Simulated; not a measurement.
A geometry optimisation was started from the structure below. C2H6OSi2 (intended: SMILES C1=C[SiH2][SiH2]O1), bond Si3-H8 stretched by 0.9 A.

```xyz
11

C      0.0008     1.5849    -0.4083
C     -1.0675     0.8063    -0.2071
Si    -0.7571    -0.9672     0.1603
Si     1.4010    -0.6573     0.0229
O      1.2868     1.0366    -0.3340
H     -0.1245     2.6368    -0.6281
H     -2.0722     1.2044    -0.2586
H     -1.4528    -1.5363     2.3534
H     -1.2690    -1.8374    -0.9084
H      2.0672    -0.8776     1.3148
H      1.9871    -1.3933    -1.1069
```
Charge 0, spin multiplicity 1.

Q: Where does a relaxation with B3LYP (VWN5)/def2-TZVP, restricted take it?

A: After 11 energy evaluations the energy has fallen by 62.7 kcal/mol and the intended bonds are there. Against the start: Newly counted as bonds: Si3–H8 (2.37 → 1.48 Å). The end point (Cs): minimum.

Final geometry:
Bond lengths (Å): C1–C2 1.342, C1–O5 1.362, C1–H6 1.086, C2–Si3 1.864, C2–H7 1.083, Si3–Si4 2.348, Si3–H8 1.484, Si3–H9 1.484, Si4–O5 1.700, Si4–H10 1.481, Si4–H11 1.481; angles (°): C2–C1–O5 124.7, C2–C1–H6 123.8, O5–C1–H6 111.5, C1–C2–Si3 116.0, C1–C2–H7 117.7, Si3–C2–H7 126.3, C2–Si3–Si4 87.8, C2–Si3–H8 114.1, C2–Si3–H9 114.1, Si4–Si3–H8 116.0, Si4–Si3–H9 116.0, H8–Si3–H9 107.9, Si3–Si4–O5 93.8, Si3–Si4–H10 118.3, Si3–Si4–H11 118.3, O5–Si4–H10 107.9, O5–Si4–H11 107.9, H10–Si4–H11 108.7, C1–O5–Si4 117.6.

Bonds are judged by distance (1.2 times the sum of covalent radii, 1.32 for bridging hydrogen, 1.5 where pieces are held stiffly; atoms across a flat four-ring of two O, N, S or halogen bridges, and doubly bridged s-block atoms, are not joined).
